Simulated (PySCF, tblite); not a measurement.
Isomers of C3H11NO2Si2, one GFN2-xTB conformer each. Single-point energies are computed at PBE0/pcSseg-1 (PySCF, gas phase, no added dispersion term), electronic only.

```tsv
SMILES	GFN2-xTB relative energy (kcal/mol)
CNC(=O)[C@H]([SiH3])O[SiH3]	44.7
C=CC[SiH2]O[Si@@H](N)O	0.0
C[C@H](C=O)O[SiH2]N[SiH3]	35.8
CC(=O)O[SiH2]CN[SiH3]	36.4
```

Conformers: `[CH3:1][NH:2][C:3](=[O:4])[C@H:5]([SiH3:6])[O:7][SiH3:8]` with C1–N2–C3–O4 -1°, N2–C3–C5–Si6 -78°, C3–C5–O7–Si8 13°; `[CH2:1]=[CH:2][CH2:3][SiH2:4][O:5][Si@@H:6]([NH2:7])[OH:8]` with C1–C2–C3–Si4 -108°, C2–C3–Si4–O5 -60°, C3–Si4–O5–Si6 34°, Si4–O5–Si6–N7 -163°, O5–Si6–N7–H -44° and 180°; `[CH3:1][C@H:2]([CH:3]=[O:4])[O:5][SiH2:6][NH:7][SiH3:8]` with C1–C2–C3–O4 -115°, C1–C2–O5–Si6 105°, C2–O5–Si6–N7 -167°, O5–Si6–N7–Si8 -170°; `[CH3:1][C:2](=[O:3])[O:4][SiH2:5][CH2:6][NH:7][SiH3:8]` with C1–C2–O4–Si5 180°, C2–O4–Si5–C6 179°, O4–Si5–C6–N7 180°, Si5–C6–N7–Si8 -88°.

Q: What does PBE0/pcSseg-1 give for the same structures?

A: 
```
                     SMILES  PBE0/pcSseg-1 E (Eh)  PBE0/pcSseg-1 (kcal/mol)  GFN2-xTB (kcal/mol)  point group
     C=CC[SiH2]O[Si@@H](N)O            -904.59881                       0.0                  0.0           C1
      CC(=O)O[SiH2]CN[SiH3]            -904.51196                      54.5                 36.4           C1
  C[C@H](C=O)O[SiH2]N[SiH3]            -904.50895                      56.4                 35.8           C1
CNC(=O)[C@H]([SiH3])O[SiH3]            -904.47591                      77.1                 44.7           C1
```

Both levels put the same isomer lowest; measured from each level's own lowest isomer, the values differ by up to 32.4 kcal/mol (CNC(=O)[C@H]([SiH3])O[SiH3]: 44.7 against 77.1). As drawn, the lowest has an O–H bond and a C=C bond outside aromatic rings, which the highest lacks; the highest has a C=O bond and a C(=O)–N unit, which the lowest lacks. Neighbours under 2.5 kcal/mol apart (CC(=O)O[SiH2]CN[SiH3] and C[C@H](C=O)O[SiH2]N[SiH3]) can change places with a better method, another conformer or zero-point energy.

Q: Which frontier levels, dipoles and rotational constants go with these structures?

A: 
```json
{"SMILES": "C=CC[SiH2]O[Si@@H](N)O", "HOMO (eV, PBE0/pcSseg-1)": "-7.00", "LUMO (eV)": "0.27", "dipole (D)": "1.68", "A, B, C (MHz)": "2302, 820.6, 661.5"}
{"SMILES": "CC(=O)O[SiH2]CN[SiH3]", "HOMO (eV, PBE0/pcSseg-1)": "-6.64", "LUMO (eV)": "0.10", "dipole (D)": "1.87", "A, B, C (MHz)": "4650, 488.4, 471.2"}
{"SMILES": "C[C@H](C=O)O[SiH2]N[SiH3]", "HOMO (eV, PBE0/pcSseg-1)": "-6.90", "LUMO (eV)": "-1.29", "dipole (D)": "4.06", "A, B, C (MHz)": "3427, 654.1, 579.0"}
{"SMILES": "CNC(=O)[C@H]([SiH3])O[SiH3]", "HOMO (eV, PBE0/pcSseg-1)": "-7.42", "LUMO (eV)": "-0.01", "dipole (D)": "5.19", "A, B, C (MHz)": "1726, 1133, 759.5"}
```

Q: What happens when harmonic zero-point energies from GFN2-xTB frequencies are added?

A: 
```csv
SMILES,ZPE (kcal/mol),electronic (kcal/mol),with ZPE (kcal/mol)
C=CC[SiH2]O[Si@@H](N)O,86.7,0.0,0.0
CC(=O)O[SiH2]CN[SiH3],84.2,54.5,52.0
C[C@H](C=O)O[SiH2]N[SiH3],84.2,56.4,53.8
CNC(=O)[C@H]([SiH3])O[SiH3],83.2,77.1,73.6
```

The zero-point energies span 3.5 kcal/mol. The order is unchanged.

Wall-clock times with 19 atoms in the input: PBE0/pcSseg-1 NMR shielding in PySCF (4 runs), 42 to 88 s each. They ran on one thread of Arm Neoverse N1 or Arm Neoverse V1. The hosts were shared with other jobs.
